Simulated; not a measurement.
All-electron atom: Fr II in [Rn]. All-electron calculation, Dirac Kohn-Sham, BLYP, spin-unpolarised, spherical densities, point nucleus. Program: a radial shooting solver on a logarithmic mesh with Libxc functionals.

Radial electron density D(r) = 4 pi r^2 rho(r):

r (bohr)  D(r) (e/bohr)
0.001925          40.47
0.002589          56.91
0.003508          77.49
0.004755          99.79
0.006393          119.0
0.008664          130.3
0.01174           128.9
0.01579           119.4
0.0214            116.4
0.02877           133.8
0.03899           160.8
0.05284           161.3
0.07104           137.0
0.09627           140.7
0.1305            158.6
0.1754            121.1
0.2377            94.60
0.3222            110.8
0.4332            77.72
0.5871            39.29
0.7957            30.35
1.07              18.55
1.45              9.257
1.965             5.607
2.642             2.633
3.58             0.6635
4.852           0.07751
6.524          0.003548

D(r) has 4 maxima, at r = 0.00977, 0.0457, 0.126, 0.320 bohr, and minima at 0.0196, 0.0807, 0.228 bohr, inside which lie 2.05, 10.97, 30.18 electrons.

Cost: the calculation behind this took 0.19 s of wall time on one thread (processor not recorded).
